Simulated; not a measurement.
**Reading a saddle point**

A first-order saddle point of CH6ClMgN, singlet, PBE0-D4/def2-TZVP, with one imaginary mode of 1395i cm⁻¹:

| atom | x (Å) | y (Å) | z (Å) |
| --- | --- | --- | --- |
| Mg1 | -0.3546 | -0.8205 | -0.8594 |
| C2 | 0.1038 | -0.2664 | 1.2606 |
| Cl3 | -1.0127 | -2.7470 | -1.6807 |
| H4 | 0.2050 | 0.6429 | 0.1488 |
| N5 | 0.1515 | 1.0997 | -1.1109 |
| H6 | -0.8735 | -0.5660 | 1.6621 |
| H7 | 0.4712 | 0.5132 | 1.9323 |
| H8 | 0.7868 | -1.1162 | 1.4000 |
| H9 | 1.0372 | 1.4125 | -1.4906 |
| H10 | -0.5148 | 1.8478 | -1.2621 |

Basis: def2-TZVPP and def2-QZVPP; cores frozen in the correlated methods. The outer core shell of Li, Na, Mg and K is correlated. The def2 sets are not built for correlating such inner shells, so the correlated values are less sure here. Extrapolation: Hartree–Fock as exp(−7.88 √X), correlation as X^−2.97.

Question: Which contacts change along the imaginary mode, and what lies on either side? (Judge from chemistry; the calculation decides.)

Answer: Computed: The step is CH₃ClMg ([CH3][Mg][Cl]) + NH₃ → MgNH₂Cl ([NH2][Mg][Cl]) + CH₄ (still joined by a long Mg–C bond), with the molecules in contact on both sides. Shortening one way: Mg1–N5, C2–H4; lengthening the same way: Mg1–C2, H4–N5.
| pair | one side (Å) | saddle (Å) | other side (Å) |
| --- | --- | --- | --- |
| Mg1–N5 | 2.19 | 2.00 | 1.88 |
| C2–H4 | 3.68 | 1.44 | 1.09 |
| Mg1–C2 | 2.09 | 2.24 | 2.62 |
| H4–N5 | 1.01 | 1.34 | 2.99 |

Question: Which side is lower, and how far does the saddle lie above each? (An estimate is asked for; the value comes from the calculation.)

Answer: The calculation gives: The side with Mg1–C2, H4–N5 short is lower by 1.52 kcal/mol; the saddle lies 27.79 kcal/mol above it and 26.27 kcal/mol above the other (CCSD(T) at an estimated basis limit (MP2 extrapolated from triple and quadruple zeta, plus CCSD(T) − MP2 in triple zeta); electronic energies).

No T1 diagnostic of these runs exceeds 0.010. The start structure is not quite a true minimum (one mode of 54i cm⁻¹).

Labels in which every atom is bracketed show which atoms are joined, not bond orders.

For scale, one of the runs: CCSD(T)/def2-TZVPP, 220 basis functions, launched by `dft run in.yaml --threads 4 --pin off --events-out ev --progress --plain --max-ram 9574MiB`. The run took 110 s on 4 CPU threads of an Arm Neoverse V1 (shared host), with 3.6 GiB of host memory at its peak.
